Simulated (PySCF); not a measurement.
Problem. Give a GFN2-xTB geometry of `CS(=O)(=O)c1cccs1`.

Solution. 
Z-matrix in Å and degrees, rows numbered from 1:
```
C 
S   1  1.8130
O   2  1.4349  1  108.73
O   2  1.4349  1  109.01  3  -130.64
C   2  1.7761  1  103.10  3   115.24
C   5  1.3596  2  127.48  1   116.27
C   6  1.4119  5  112.23  2   179.94
C   7  1.3595  6  112.40  5     0.05
S   5  1.7195  2  120.09  1   -64.11
H   1  1.0823  2  108.25  3   -53.77
H   1  1.0828  2  107.64  3    65.67
H   1  1.0822  2  107.98  3  -174.88
H   6  1.0741  5  122.44  2     0.16
H   7  1.0746  6  123.75  5  -179.92
H   8  1.0719  7  128.14  6   179.98
```

S2 (sulfonyl sulfur) is distorted tetrahedral (angles from 103.1° to 118.6°). The 4 C–S bonds span 1.719 Å (C5–S9, aromatic) to 1.813 Å (C1–S2, drawn single), a spread of 0.094 Å. The 3 C–C bonds span 1.359 Å (C7–C8, aromatic) to 1.412 Å (C6–C7, aromatic), a spread of 0.053 Å. The 5-membered ring C5–C6–C7–C8–S9 has internal angles of 90.6° to 112.4° (sum 540°, against 540° for a flat polygon); it is planar, 0.00 Å rms from its mean plane, widest ring torsion 0°.

The geometry is computed with GFN2-xTB (gas phase).

Point group: C1 (no symmetry element, even within 0.4 Å). GFN2-xTB frequencies: not computed here. The numbers are those of one conformer (C1–S2–C5–C6 116°).

Timing: the PBE0/pcSseg-1 NMR shielding run behind this (15 atoms in its input) took 37 s on one thread (processor not recorded).
